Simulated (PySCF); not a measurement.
Someone meant to run SVWN5/6-31G* run with PySCF on isobutene (C₄H₈), singlet, geometry from GFN2-xTB.

The PySCF input:
```python
from pyscf import gto, scf, dft

mol = gto.Mole()
mol.atom = '''
    C    -0.003583   -0.007268    1.449531
    C    -0.000314   -0.000637    0.127043
    H    -0.002796    0.903902    2.023744
    H    -0.007186   -0.924151    2.014567
    C     0.004712    1.267277   -0.672192
    H     0.005227    2.140049   -0.024851
    H     0.885835    1.305480   -1.312337
    H    -0.873056    1.309725   -1.316663
    C    -0.001358   -1.260473   -0.684882
    H    -0.005051   -2.139692   -0.046336
    H    -0.879304   -1.292232   -1.329725
    H     0.879587   -1.296478   -1.325398
'''
mol.basis = '6-31g*'
mol.charge = 0
mol.spin = 0
mol.verbose = 4
mol.build()

mf = dft.RKS(mol)
mf.xc = 'ldaa,vwn'
mf.kernel()
```

It wrote (shortened):

```
[INPUT]  7 H      0.885835000000   1.305480000000  -1.312337000000 AA    1.673985541554   2.466999661097  -2.479957513133 Bohr   0.0
[INPUT]  8 H     -0.873056000000   1.309725000000  -1.316663000000 AA   -1.649836731408   2.475021548496  -2.488132468348 Bohr   0.0
[INPUT]  9 C     -0.001358000000  -1.260473000000  -0.684882000000 AA   -0.002566248077  -2.381948757409  -1.294239407644 Bohr   0.0
[INPUT] 10 H     -0.005051000000  -2.139692000000  -0.046336000000 AA   -0.009545006655  -4.043431870923  -0.087562349708 Bohr   0.0
[INPUT] 11 H     -0.879304000000  -1.292232000000  -1.329725000000 AA   -1.661643740235  -2.441964569399  -2.512816070987 Bohr   0.0
[INPUT] 12 H      0.879587000000  -1.296478000000  -1.325398000000 AA    1.662178532728  -2.449988346524  -2.504639226046 Bohr   0.0

nuclear repulsion = 120.428269296611
number of shells = 40
number of NR pGTOs = 140
number of NR cGTOs = 72
basis = 6-31g*
ecp = {}

******** <class 'pyscf.dft.rks.RKS'> ********
method = RKS
initial guess = minao
damping factor = 0
level_shift factor = 0
DIIS = <class 'pyscf.scf.diis.CDIIS'>
diis_start_cycle = 1
diis_space = 8
diis_damp = 0
SCF conv_tol = 1e-09
SCF conv_tol_grad = None
SCF max_cycles = 50
direct_scf = True
direct_scf_tol = 1e-13
XC library pyscf.dft.libxc version 7.1.2
    S. Lehtola, C. Steigemann, M. J. T. Oliveira, and M. A. L. Marques,  SoftwareX 7, 1–5 (2018)
XC functionals = ldaa,vwn
Traceback (most recent call last):
  File "input.py", line 26, in <module>
  File "<string>", line 2, in kernel
  File "site-packages/pyscf/scf/hf.py", line 2089, in scf
  File "site-packages/pyscf/dft/rks.py", line 556, in dump_flags
  File "site-packages/pyscf/dft/rks.py", line 367, in dump_flags
  File "site-packages/pyscf/dft/libxc.py", line 301, in xc_reference
  File "site-packages/pyscf/dft/libxc.py", line 1435, in _get_xc
  File "site-packages/pyscf/dft/libxc.py", line 1426, in _get_system_xc
  File "site-packages/pyscf/dft/libxc.py", line 1279, in __init__
  File "site-packages/pyscf/dft/libxc.py", line 679, in parse_xc
  File "site-packages/pyscf/dft/libxc.py", line 637, in parse_token
KeyError: "LibXCFunctional: name 'LDAA' not found."
```

Q: Why isn't this the intended calculation, and what should change?

A: The functional is misspelt as ldaa,vwn. The program stops before any SCF cycle: `KeyError: "LibXCFunctional: name 'LDAA' not found."`. Mend: type lda,vwn.
```diff
 mf = dft.RKS(mol)
-mf.xc = 'ldaa,vwn'
+mf.xc = 'lda,vwn'
 mf.kernel()
```
The mended run converges to -155.70305 Eh.
